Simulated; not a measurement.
A set of 12 reactions (redistribution), with CCSD(T)/CBS values in kJ/mol:

```
                                                                                                       reaction     ΔE
                     `[OH][Hf]([OH])([SH])[Cl]` + `C[Si](O)(F)Cl` → `[OH][Hf]([OH])([F])[Cl]` + `C[Si](O)(S)Cl`   10.7
                                        `OC[SiH](S)Cl` + `[CH3][InH][CH3]` → `C[SiH](S)Cl` + `[CH3][InH][CH2]O`    2.9
                                                  `[SiH3][SnH3]` + `BC(=C)CC` → `BC(=C)C[SiH3]` + `[CH3][SnH3]`    5.7
                                   `CO[SiH](S)Cl` + `[F][Al]([Cl])[Cl]` → `CO[SiH](Cl)Cl` + `[F][Al]([SH])[Cl]`   -4.4
`[O]=[Mo](=[O])([OH])[OH]` + `C[N]=[W](=[O])([F])[O]C` → `[O]=[Mo](=[O])([OH])[F]` + `C[N]=[W](=[O])([OH])[O]C`    2.7
                                    `[BH2][GaH][F]` + `C[SiH2]C[SiH2]F` → `[BH2][GaH][CH2][SiH2]F` + `C[SiH2]F`  -41.6
          `C[B](F)[GeH3]` + `[SiH3][GeH2][SiH2][GeH2][SiH3]` → `[SiH3][GeH2][SiH2][GeH2][GeH3]` + `CB(F)[SiH3]`   -0.9
                                        `OB(F)[SiH3]` + `O=C[SiH2]O[SiH3]` → `O=CB(O)[SiH3]` + `F[SiH2]O[SiH3]`  -26.5
                                    `C[Si](C)(F)[GaH2]` + `[AlH2][BH]Cl` → `Cl[BH][GaH2]` + `C[Si](C)(F)[AlH2]`    2.3
                                                  `F[Si](F)([SeH])[SeH]` + `BF` → `B[SeH]` + `F[Si](F)(F)[SeH]`  -38.1
                                          `BC[SiH](N)Cl` + `N[Si](O)(Cl)Cl` → `N[SiH](Cl)[Si](N)(Cl)Cl` + `BCO`  235.5
                                 `C[O][Al]([F])[SH]` + `C[SiH2]C(C)=S` → `C[O][Al]([CH3])[F]` + `C[SiH2]C(=S)S`   81.7
```

Computed with an electronic-structure code on PBE0-D4/def2-TZVP structures; ΔE is electronic, products minus reactants. CCSD(T)/CBS is the MP2 limit (def2-TZVPP, def2-QZVPP) plus CCSD(T) − MP2 in def2-TZVPP, frozen cores. This one scheme is used for every species. Functionals use def2-TZVPP. B3LYP here is the variant with VWN-RPA as its local correlation; programs differ in this. Elements past krypton have def2 core potentials. For Ga, Ge, Hf, In, Mo, Se, Sn, W outer-core shells are correlated without core-valence functions, which leaves a few kJ/mol of doubt a bond. Scalar relativity is left out up to krypton. One conformer a species, not always the lowest. Close contacts that the SMILES don't draw, and that count in the energies: O···B 1.68 Å in `BCO`.

(1) Give the mean, mean absolute and largest difference (level minus CCSD(T)/CBS, kJ/mol) for: PBE-D4, r2SCAN-D4, B3LYP-D4, ωB97M-V, B2PLYP, PBE0, HF/def2-TZVPP, SCS-MP2/def2-TZVPP, CCSD/def2-TZVPP, CCSD(T)/def2-TZVPP, HF/def2-QZVPP, SCS-MP2/def2-QZVPP, MP2/CBS(def2), CCSD/CBS(def2). (An estimate is asked.)

The largest T1 diagnostic in the set is 0.025, for `[O]=[Mo](=[O])([OH])[OH]` (customary mark 0.02).

CCSD(T)/CBS is a level of theory with its own doubt, and the functionals carry their triple-zeta basis error, so these figures describe this set and don't rank the functionals.

Answers

(1) Computed: 
```json
{"level": "PBE-D4", "mean": "-3.4", "mean absolute": "10.1", "largest": "-39.4"}
{"level": "r2SCAN-D4", "mean": "-1.0", "mean absolute": "4.0", "largest": "-11.9"}
{"level": "B3LYP-D4", "mean": "-0.1", "mean absolute": "5.6", "largest": "-11.8"}
{"level": "ωB97M-V", "mean": "0.6", "mean absolute": "2.8", "largest": "6.7"}
{"level": "B2PLYP", "mean": "0.1", "mean absolute": "2.3", "largest": "7.9"}
{"level": "PBE0", "mean": "-0.5", "mean absolute": "5.8", "largest": "-18.2"}
{"level": "HF/def2-TZVPP", "mean": "8.6", "mean absolute": "9.4", "largest": "37.2"}
{"level": "SCS-MP2/def2-TZVPP", "mean": "0.6", "mean absolute": "2.1", "largest": "7.6"}
{"level": "CCSD/def2-TZVPP", "mean": "1.7", "mean absolute": "2.6", "largest": "6.8"}
{"level": "CCSD(T)/def2-TZVPP", "mean": "0.3", "mean absolute": "1.5", "largest": "4.6"}
{"level": "HF/def2-QZVPP", "mean": "8.5", "mean absolute": "9.6", "largest": "39.5"}
{"level": "SCS-MP2/def2-QZVPP", "mean": "0.5", "mean absolute": "2.2", "largest": "8.1"}
{"level": "MP2/CBS(def2)", "mean": "-0.3", "mean absolute": "2.6", "largest": "9.4"}
{"level": "CCSD/CBS(def2)", "mean": "1.4", "mean absolute": "1.7", "largest": "7.3"}
```

Wall times of runs on species here (4 to 17 atoms): PBE-D4/def2-TZVPP single point (48 runs), 0.4 to 14 s each on 2 to 4 threads, plus one NVIDIA H100 GPU for 6 of the runs; B3LYP-D4/def2-TZVPP single point (48 runs), 0.45 to 13 s each on 2 to 4 threads, plus one NVIDIA H100 GPU for 6 of the runs; B97M-V/def2-TZVPP single point (36 runs), 1.1 to 15 s each on 2 to 4 threads, plus one NVIDIA H100 GPU for 5 of the runs; CCSD(T)/def2-QZVPP single point (5 runs), 4.8 s to 3.2 min each on 2 to 4 threads, plus one NVIDIA H100 GPU for 2 of the runs; PBE0-D4/def2-TZVP relaxation (48 runs), 1.9 s to 2.2 min each on 2 to 4 threads, plus one NVIDIA H100 GPU for 9 of the runs; PBE0-D4/def2-TZVP vibrational analysis (34 runs), 2.1 s to 4.7 min each on 2 to 4 threads, plus one NVIDIA H100 GPU for 4 of the runs. They ran on various AMD EPYC, Arm Neoverse and Intel Xeon processors (where recorded). Some hosts and some GPUs were shared, and the program was a development build.
